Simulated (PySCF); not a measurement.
BrGeH₂N, neutral, multiplicity 1. Atoms are numbered in the order given.

```xyz
5

Ge     0.4801    -0.9831     0.0000
Br    -0.0947     1.3215     0.0000
N     -1.2226    -1.5987     0.0000
H     -2.0525    -1.0119     0.0000
H     -1.4371    -2.5916     0.0000
```
Charge 0, spin multiplicity 1.

The structure is a stationary point at PBE0-D3(BJ)/def2-SVP. The values are those of a single conformer.

Level of theory: PySCF with r2SCAN/def2-TZVPD.

Mulliken values depend strongly on the basis, most of all with diffuse functions as here. ESP charges are fitted to the potential on shells at 1.4 to 2.0 van der Waals radii. Atomic charges (e):

| atom | IAO | meta-Löwdin | Mulliken | ESP fit |
|---|---|---|---|---|
| Ge1 | 0.47 | 0.43 | 0.36 | 0.19 |
| Br2 | -0.29 | -0.30 | -0.38 | -0.19 |
| N3 | -0.74 | -0.61 | -0.40 | -0.61 |
| H4 | 0.28 | 0.24 | 0.22 | 0.29 |
| H5 | 0.28 | 0.24 | 0.20 | 0.32 |
